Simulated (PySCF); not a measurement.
C₄H₁₄B₂, singlet, at a GFN2-xTB geometry; MN15/3-21G run with PySCF.

The PySCF input:
```python
from pyscf import gto, scf, dft

mol = gto.Mole()
mol.atom = '''
    B     0.922987   -0.012720   -0.000724
    B    -0.922987    0.012720    0.000724
    H     0.013216    0.959393   -0.006688
    C     1.767173   -0.014849    1.361971
    H     2.405765   -0.893964    1.430934
    H     1.148190   -0.000090    2.255862
    H     2.429751    0.847219    1.418795
    C     1.764772   -0.033825   -1.364742
    H     2.403253   -0.913823   -1.422587
    H     2.427238    0.827361   -1.434726
    H     1.144216   -0.031501   -2.257661
    H    -0.013216   -0.959393    0.006688
    C    -1.764772    0.033825    1.364742
    H    -2.427238   -0.827361    1.434726
    H    -2.403253    0.913823    1.422587
    H    -1.144216    0.031501    2.257661
    C    -1.767173    0.014849   -1.361971
    H    -2.429751   -0.847219   -1.418795
    H    -1.148190    0.000090   -2.255862
    H    -2.405765    0.893964   -1.430934
'''
mol.basis = '3-21g'
mol.charge = 0
mol.spin = 0
mol.verbose = 4
mol.build()

mf = dft.RKS(mol)
mf.xc = 'mn15'
mf.grids.prune = dft.gen_grid.sg1_prune
mf.kernel()
mf.analyze()
```

Output, abridged:

```
PySCF version 2.14.0

[INPUT] verbose = 4
[INPUT] num. atoms = 20
[INPUT] num. electrons = 48
[INPUT] charge = 0
[INPUT] spin (= nelec alpha-beta = 2S) = 0
[INPUT] symmetry False subgroup None
[INPUT] Mole.unit = angstrom
[INPUT] Symbol           X                Y                Z      unit          X                Y                Z       unit  Magmom
[...]
nuclear repulsion = 222.667934757925
number of shells = 58
number of NR pGTOs = 132
number of NR cGTOs = 82
basis = 3-21g
ecp = {}

******** <class 'pyscf.dft.rks.RKS'> ********
method = RKS
initial guess = minao
damping factor = 0
level_shift factor = 0
DIIS = <class 'pyscf.scf.diis.CDIIS'>
diis_start_cycle = 1
diis_space = 8
diis_damp = 0
SCF conv_tol = 1e-09
SCF conv_tol_grad = None
SCF max_cycles = 50
direct_scf = True
direct_scf_tol = 1e-13
XC library pyscf.dft.libxc version 7.1.2
    S. Lehtola, C. Steigemann, M. J. T. Oliveira, and M. A. L. Marques,  SoftwareX 7, 1–5 (2018)
XC functionals = mn15
    H. S. Yu, X. He, S. L. Li, and D. G. Truhlar,  Chem. Sci. 7, 5032–5051 (2016)
    H. S. Yu, X. He, S. L. Li, and D. G. Truhlar,  Chem. Sci. 7, 5032–5051 (2016)
radial grids:
    Treutler-Ahlrichs [JCP 102, 346 (1995); DOI:10.1063/1.469408] (M4) radial grids

becke partition: Becke, JCP 88, 2547 (1988); DOI:10.1063/1.454033
pruning grids: <function sg1_prune>
grids dens level: 3
symmetrized grids: False
atomic radii adjust function: <function treutler_atomic_radii_adjust>
small_rho_cutoff = 0
Set gradient conv threshold to 3.16228e-05
Initial guess from minao.
tot grids = 98464
init E= -209.132181782332
[...]
cycle= 1 E= -208.778622156869  delta_E= 0.354  |g|= 0.466  |ddm|=  3.8
[...]
cycle= 2 E= -208.798043805058  delta_E= -0.0194  |g|= 0.39  |ddm|= 0.946
[...]
cycle= 3 E= -208.837102846967  delta_E= -0.0391  |g|= 0.0218  |ddm|= 0.376
[...]
cycle= 4 E= -208.837258059182  delta_E= -0.000155  |g|= 0.0057  |ddm|= 0.0463
[...]
cycle= 5 E= -208.837269152951  delta_E= -1.11e-05  |g|= 0.000807  |ddm|= 0.0113
[...]
cycle= 6 E= -208.837269410598  delta_E= -2.58e-07  |g|= 6.84e-05  |ddm|= 0.00167
[...]
cycle= 7 E= -208.837269413149  delta_E= -2.55e-09  |g|= 6.91e-06  |ddm|= 0.000289
[...]
cycle= 8 E= -208.837269413173  delta_E= -2.41e-11  |g|= 1.38e-06  |ddm|= 2.5e-05
[...]
Extra cycle  E= -208.837269413174  delta_E= -6.82e-13  |g|= 5.05e-07  |ddm|= 4.81e-06
converged SCF energy = -208.837269413174
**** SCF Summaries ****
Total Energy =                        -208.837269413173772
Nuclear Repulsion Energy =             222.667934757924627
One-electron Energy =                 -719.753081185426709
Two-electron Energy =                  288.247877014328310
Two-electron Coulomb Energy =          322.654120533846765
DFT Exchange-Correlation Energy =      -34.406243519518455
HOMO-LUMO gap [eV] =                     9.854267804056798
**** MO energy ****
[...]
 ** Mulliken pop on meta-lowdin orthogonal AOs  **
 ** Mulliken pop  **
 ** Mulliken atomic charges  **
charge of    0B =      0.08198
charge of    1B =      0.08198
charge of    2H =      0.10037
charge of    3C =     -0.39474
charge of    4H =      0.10531
charge of    5H =      0.09297
charge of    6H =      0.10529
charge of    7C =     -0.39474
charge of    8H =      0.10531
charge of    9H =      0.10529
charge of   10H =      0.09296
charge of   11H =      0.10037
charge of   12C =     -0.39474
charge of   13H =      0.10529
charge of   14H =      0.10531
charge of   15H =      0.09296
charge of   16C =     -0.39474
charge of   17H =      0.10529
charge of   18H =      0.09297
charge of   19H =      0.10531
Dipole moment(X, Y, Z, Debye): -0.00000, -0.00000,  0.00000
```
